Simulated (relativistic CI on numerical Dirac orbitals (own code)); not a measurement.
**Calculated levels, Pu³⁷⁺**

These numbers are calculated, not measured: Dirac-Coulomb-Breit CI, separate exchange-only KLI orbitals for each configuration, model QED, unscaled Slater integrals (own radial code, finite nucleus).

Configurations in the expansion (outside the closed core [Ar] 3d10): 4s2 4p6 4d10 4f11, 4s2 4p6 4d9 4f12, 4s2 4p6 4d10 4f10 5s, 4s2 4p6 4d8 4f13, 4s2 4p6 4d10 4f9 5s2, 4s2 4p6 4d10 4f10 5p, 4s2 4p5 4d10 4f12, 4s2 4p6 4d10 4f10 5d, 4s 4p6 4d10 4f12, 4s2 4p4 4d10 4f13, 4s2 4p5 4d9 4f13, 4p6 4d10 4f13, 4s 4p6 4d9 4f13, 4s 4p6 4d10 4f11 5s, 4s 4p5 4d10 4f13, 4p6 4d10 4f12 5s. Levels of other configurations are missing.

The lowest level is 4s2 4p6 4d10 4f11 4I°_15/2, with 83 % of that term; Hund's rules for 4s2 4p6 4d10 4f11 give 4I° with J = 15/2, in agreement.

| No. | Configuration | Term | J | E (cm⁻¹) | % | Landé g | jj configuration (%) |
| --- | --- | --- | --- | --- | --- | --- | --- |
| 1 | 4s2 4p6 4d10 4f11 | 4I° | 15/2 | 0 | 83 | 1.171 | 4f7/2^5 (94) |
| 2 | 4s2 4p6 4d10 4f11 | 2G° | 9/2 | 36259 | 45 | 1.143 | 4f7/2^5 (99) |
| 3 | 4s2 4p6 4d10 4f11 | 2H° | 11/2 | 49095 | 53 | 1.127 | 4f7/2^5 (93) |
| 4 | 4s2 4p6 4d10 4f11 | 2P° | 3/2 | 58003 | 38 | 1.203 | 4f7/2^5 (98) |
| 5 | 4s2 4p6 4d10 4f11 | 2D° | 5/2 | 99421 | 58 | 1.146 | 4f7/2^5 (89) |
| 6 | 4s2 4p6 4d10 4f11 | 4I° | 13/2 | 99518 | 95 | 1.093 | 4f5/2^5 4f7/2^6 (98) |
| 7 | 4s2 4p6 4d10 4f11 | 2F° | 7/2 | 121084 | 42 | 1.152 | 4f7/2^5 (86) |
| 8 | 4s2 4p6 4d10 4f11 | 2H° | 9/2 | 132407 | 37 | 1.020 | 4f5/2^5 4f7/2^6 (97) |
| 9 | 4s2 4p6 4d10 4f11 | 4G° | 11/2 | 142370 | 46 | 1.127 | 4f5/2^5 4f7/2^6 (90) |
| 10 | 4s2 4p6 4d10 4f11 | 4F° | 7/2 | 145917 | 57 | 1.096 | 4f5/2^5 4f7/2^6 (98) |
| 11 | 4s2 4p6 4d10 4f11 | 4S° | 3/2 | 150423 | 49 | 1.304 | 4f5/2^5 4f7/2^6 (98) |
| 12 | 4s2 4p6 4d10 4f11 | 2K° | 15/2 | 155432 | 66 | 1.060 | 4f5/2^5 4f7/2^6 (90) |
| 13 | 4s2 4p6 4d10 4f11 | 4G° | 9/2 | 166783 | 69 | 1.162 | 4f5/2^5 4f7/2^6 (96) |
| 14 | 4s2 4p6 4d10 4f11 | 2D° | 5/2 | 175449 | 47 | 1.158 | 4f5/2^5 4f7/2^6 (90) |
| 15 | 4s2 4p6 4d10 4f11 | 2P° | 1/2 | 182781 | 82 | 0.537 | 4f5/2^5 4f7/2^6 (98) |
| 16 | 4s2 4p6 4d10 4f11 | 2I° | 13/2 | 190120 | 59 | 1.014 | 4f5/2^5 4f7/2^6 (96) |
| 17 | 4s2 4p6 4d10 4f11 | 2H° | 11/2 | 198414 | 47 | 1.014 | 4f5/2^5 4f7/2^6 (93) |
| 18 | 4s2 4p6 4d10 4f11 | 4D° | 3/2 | 201029 | 37 | 0.980 | 4f5/2^5 4f7/2^6 (91) |
| 19 | 4s2 4p6 4d10 4f11 | 4D° | 7/2 | 204432 | 68 | 1.296 | 4f5/2^5 4f7/2^6 (89) |
| 20 | 4s2 4p6 4d10 4f11 | 4G° | 5/2 | 204606 | 40 | 0.865 | 4f5/2^5 4f7/2^6 (95) |
| 21 | 4s2 4p6 4d10 4f11 | 2L° | 17/2 | 206215 | 100 | 1.053 | 4f5/2^5 4f7/2^6 (100) |
| 22 | 4s2 4p6 4d10 4f11 | 4I° | 11/2 | 220705 | 55 | 1.027 | 4f5/2^4 4f7/2^7 (90) |
| 23 | 4s2 4p6 4d10 4f11 | 2H° | 9/2 | 233196 | 30 | 0.954 | 4f5/2^4 4f7/2^7 (52) |
| 24 | 4s2 4p6 4d10 4f11 | 2H° | 9/2 | 245724 | 42 | 0.975 | 4f5/2^5 4f7/2^6 (49) |
| 25 | 4s2 4p6 4d10 4f11 | 2G° | 7/2 | 260799 | 59 | 0.960 | 4f5/2^4 4f7/2^7 (73) |
| 26 | 4s2 4p6 4d10 4f11 | 4F° | 5/2 | 268002 | 42 | 1.027 | 4f5/2^4 4f7/2^7 (97) |
| 27 | 4s2 4p6 4d10 4f11 | 2P° | 3/2 | 271766 | 30 | 1.119 | 4f5/2^4 4f7/2^7 (92) |
| 28 | 4s2 4p6 4d10 4f11 | 2K° | 13/2 | 279239 | 55 | 0.993 | 4f5/2^4 4f7/2^7 (94) |
| 29 | 4s2 4p6 4d10 4f11 | 2G° | 7/2 | 293382 | 73 | 0.927 | 4f5/2^5 4f7/2^6 (64) |
| 30 | 4s2 4p6 4d10 4f11 | 2L° | 15/2 | 304794 | 81 | 0.961 | 4f5/2^4 4f7/2^7 (96) |
| 31 | 4s2 4p6 4d10 4f11 | 2D° | 3/2 | 305139 | 40 | 0.999 | 4f5/2^4 4f7/2^7 (93) |
| 32 | 4s2 4p6 4d10 4f11 | 4D° | 5/2 | 309669 | 41 | 1.068 | 4f5/2^4 4f7/2^7 (92) |
| 33 | 4s2 4p6 4d10 4f11 | 2F° | 7/2 | 312765 | 59 | 1.125 | 4f5/2^4 4f7/2^7 (88) |
| 34 | 4s2 4p6 4d10 4f11 | 4D° | 1/2 | 313177 | 82 | 0.114 | 4f5/2^4 4f7/2^7 (98) |
| 35 | 4s2 4p6 4d10 4f11 | 2H° | 11/2 | 319187 | 51 | 1.019 | 4f5/2^4 4f7/2^7 (99) |
| 36 | 4s2 4p6 4d10 4f11 | 2H° | 9/2 | 342716 | 41 | 0.937 | 4f5/2^3 4f7/2^8 (76) |
| 37 | 4s2 4p6 4d10 4f11 | 2F° | 5/2 | 350925 | 83 | 0.901 | 4f5/2^5 4f7/2^6 (85) |
| 38 | 4s2 4p6 4d10 4f11 | 2G° | 9/2 | 373071 | 64 | 1.041 | 4f5/2^4 4f7/2^7 (72) |
| 39 | 4s2 4p6 4d10 4f11 | 2D° | 3/2 | 407776 | 58 | 0.894 | 4f5/2^3 4f7/2^8 (94) |
| 40 | 4s2 4p6 4d10 4f11 | 2F° | 5/2 | 457525 | 69 | 0.879 | 4f5/2^3 4f7/2^8 (88) |
| 41 | 4s2 4p6 4d10 4f11 | 2F° | 7/2 | 460185 | 86 | 1.120 | 4f5/2^4 4f7/2^7 (93) |
| 42 | 4s2 4p6 4d10 4f10 5s | 6I | 17/2 | 1896558 | 63 | 1.238 | 4f7/2^4 5s (91) |
| 43 | 4s2 4p6 4d10 4f10 5s | 4I | 15/2 | 1917350 | 42 | 1.137 | 4f7/2^4 5s (93) |
| 44 | 4s2 4p6 4d10 4f10 5s | 4G | 11/2 | 1951987 | 47 | 1.266 | 4f7/2^4 5s (94) |
| 45 | 4s2 4p6 4d10 4f10 5s | 4P | 5/2 | 1964596 | 26 | 1.389 | 4f7/2^4 5s (97) |

Energies count from the lowest computed level; ° marks odd parity. Filled j subshells are mostly left out of the jj labels.

The mean weight of the leading LS term, summed over parents, in these 45 levels is 56 %, and that of the leading jj configuration (from the same eigenvectors) 90 %, so the LS labels are nominal.

At this charge energies of transitions that change n are usually good to better than 1 %, and those within a shell (Δn = 0) to a few per cent. Terms inside the open d or f shell come out too wide with unscaled integrals, by 10 to 20 % near the neutral atom and by less at high charge.

LS names give the leading component of a level, which can be under half, so a name can repeat, a term be missing and a line seem to break the LS rules.

Run time: the calculation behind this took 1.9 s of wall time on one thread (processor not recorded).
